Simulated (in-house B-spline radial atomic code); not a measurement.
## OLYP excitations of Bh⁷⁺

Method: OLYP. Computed with a B-spline radial code for spherical atoms: linear response of the closed shell [Rn] 5f14 with the functional's adiabatic kernel; scalar-relativistic (spin-free one-electron X2C), finite nucleus, no spin-orbit coupling, no double excitations, S, P, D and F terms only; shells from n = 4 respond. Only terms of natural parity with L up to 3 were computed.

Spin-orbit coupling is strong here, so these LS terms don't match observed levels.

Command:
```bash
python run_td.py task.json out
```
Settings (radii: box in bohr, nucleus in fm):
```
Z                        107
electrons                100
configuration            [Rn] 5f14
hamiltonian              x2c
method                   optx,lyp
box_radius               12.81
rms_radius               5.97332
intervals                68
```

Time taken, with all properties: 3.3 s on 1 thread of Intel(R) Xeon(R) 6975P-C (Granite Rapids), with other jobs on the host.

The lowest states, in the order of their Tamm-Dancoff energies; the method's threshold (minus the highest occupied level) is 123.02 eV. Labels give the largest channel, * marks a mixed state, and oscillator strengths are full-response dipole values. Semilocal kernels can invert the small singlet-triplet splittings of Rydberg terms. Energies in eV:

| state | full response | Tamm-Dancoff | oscillator strength |
| --- | --- | --- | --- |
| 5f → 6d 3P | 41.48 | 41.56 | - |
| 5f → 6d 3F | 42.11 | 42.14 | - |
| 5f → 6d 1F | 42.97 | 42.98 | - |
| 5f → 6d 1P | ? | ? | ? |
| 6p → 6d 3P | 46.34 | 46.42 | - |
| 6p → 6d 3F | 46.67 | 46.74 | - |
| 5f → 7s 3F | ? | ? | - |

Q: Where does 5f → 6d 1P lie?

A: At 44.22 eV in full response, 44.37 eV in Tamm-Dancoff, oscillator strength 0.102.

Q: Where does 5f → 7s 3F lie?

A: At 48.49 eV in full response, 48.49 eV in Tamm-Dancoff.

Q: How large is the singlet-triplet splitting of 5f → 6d (F terms) in Tamm-Dancoff?

A: 0.836 eV, from the unrounded values.

Q: What polarisabilities and dispersion coefficient does the method give?

A: Dipole 2.451 bohr³, quadrupole 2.857 bohr⁵, C6 12.65 hartree·bohr⁶ for two such species.
